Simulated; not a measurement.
The numbers below are computed, except where a source is named.
The oxygen ion O3+, 5 electrons, occupied as [He] 2p3 (not the ground configuration).

Level of theory: scalar-relativistic Kohn-Sham, PBEsol, spin-polarised, spherical densities, point nucleus; open shells are filled with parallel spins first (a radial shooting solver on a logarithmic mesh with Libxc functionals).

Energy parts (eV):
total: -1908.831
kinetic: 1908.509
electron-nucleus: -4239.916
Hartree: 604.050
exchange-correlation: -181.475

Orbitals (lengths in bohr, moments of r in powers of bohr; r(max) is where P^2 peaks):
orbital	occ.	eigenvalue (eV)	<1/r>	r(max)	<r>	<r^4>
1s up	1	-581.6584	7.620	0.1293	0.2000	0.007644
1s down	1	-578.5876	7.654	0.1290	0.1987	0.007395
2p up	3	-66.2847	1.401	0.7058	0.9181	2.152

The highest occupied level is 2p up at -66.285 eV. Summed over all electrons, <r^2> = 3.210 bohr^2, which gives a Langevin (diamagnetic) susceptibility term of -2.54 x 10^-6 cm^3/mol.

The run behind this needed 0.05 s of wall time on one thread (processor not recorded).
